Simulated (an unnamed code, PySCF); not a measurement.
This PySCF input computes a CCSD(T)/cc-pVDZ energy:

```python
from pyscf import gto, scf, mp, cc as ccmod

mol = gto.M(
    atom='''
    B    -0.78702165   -0.07364242   -0.22743034
    N     0.62685766   -0.01379380    0.05455992
    H    -1.46393857   -0.58590109    0.67348775
    H    -1.34791632    1.02958718   -0.25110516
    H     1.02167315    0.43014852    0.87977821
    H     1.33728634   -0.40906593   -0.54692852
    ''',
    basis='cc-pvdz',
    charge=0,
    spin=2,
    verbose=4,
)

mf = scf.UHF(mol)
mf.conv_tol = 1e-10
mf.max_cycle = 100
mf.kernel()
mo, _, stable, _ = mf.stability(return_status=True)
if not stable:
    mf.kernel(mf.make_rdm1(mo, mf.mo_occ))
mp2 = mp.MP2(mf, frozen=2).run()
cc = ccmod.CCSD(mf, frozen=2)
cc.max_cycle = 100
cc.kernel()
et = cc.ccsd_t()
print(f'E(CCSD(T)) = {cc.e_tot + et:.9f}')
```

Question: Write the same calculation for the unnamed code and say what it gives.

Answer: 
Unnamed-code input:
```yaml
crystal:
  periodic: [false, false, false]
  atoms:
    - {symbol: B, position_ang: [-0.78702165, -0.07364242, -0.22743034]}
    - {symbol: N, position_ang: [0.62685766, -0.01379380, 0.05455992]}
    - {symbol: H, position_ang: [-1.46393857, -0.58590109, 0.67348775]}
    - {symbol: H, position_ang: [-1.34791632, 1.02958718, -0.25110516]}
    - {symbol: H, position_ang: [1.02167315, 0.43014852, 0.87977821]}
    - {symbol: H, position_ang: [1.33728634, -0.40906593, -0.54692852]}
basis:
  gaussian:
    orbitals: cc-pVDZ
magnetization: {spin_polarized: true, initial_magnetization: 2}
correlation: {method: ccsd_t, electrons: outside_noble_gas}
```
It gives -81.63646 Eh, and PySCF -81.63646 Eh, a difference of 0.00 mEh, from the treatment of integrals.
